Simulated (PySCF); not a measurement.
Sg⁹⁰⁺: ionisation energy

Sg⁹⁰⁺ [Ne] 3s2 3p4 [3p1/2^2 3p3/2^2, M_J = 2] → Sg⁹¹⁺ [Ne] 3s2 3p3 [3p1/2^2 3p3/2^1, M_J = 3/2], as a difference of total energies. Calculation: PySCF 2.14, in an uncontracted even-tempered set (17 s from 42 bohr⁻², ratio 2.4; 15 p from 54 bohr⁻², ratio 2.4; 4 d from 180 bohr⁻², ratio 2.6; 4 f from 270 bohr⁻², ratio 2.6); the two-component X2C-1e Hamiltonian. Correlated levels: 1s2 frozen; the 44 highest virtual spinors dropped. "Screened" scales the spin-orbit matrix elements by Boettger's factors to mimic the two-electron term; Breit and QED terms are absent.

```csv
method,ionisation energy (eV)
GHF (spin-free),14524.5
GMP2 (spin-free),14526.2
GHF (screened spin-orbit),14009.8
GMP2 (screened spin-orbit),14010.7
```

Breit and QED terms and the two-electron picture change are absent.

The spin-free rows relax to the high-spin LS determinant and lack the spin-orbit shift.

The labels give the starting determinants; with spin-orbit coupling the two ends relaxed to ⟨J²⟩ = 6.00, ⟨L²⟩ = 3.52, ⟨S²⟩ = 1.55 and ⟨J²⟩ = 3.75, ⟨L²⟩ = 2.79, ⟨S²⟩ = 1.57.

For comparison: 14000 ± 300 eV (theoretical estimate listed by NIST; NIST Atomic Spectra Database, ionization energies).
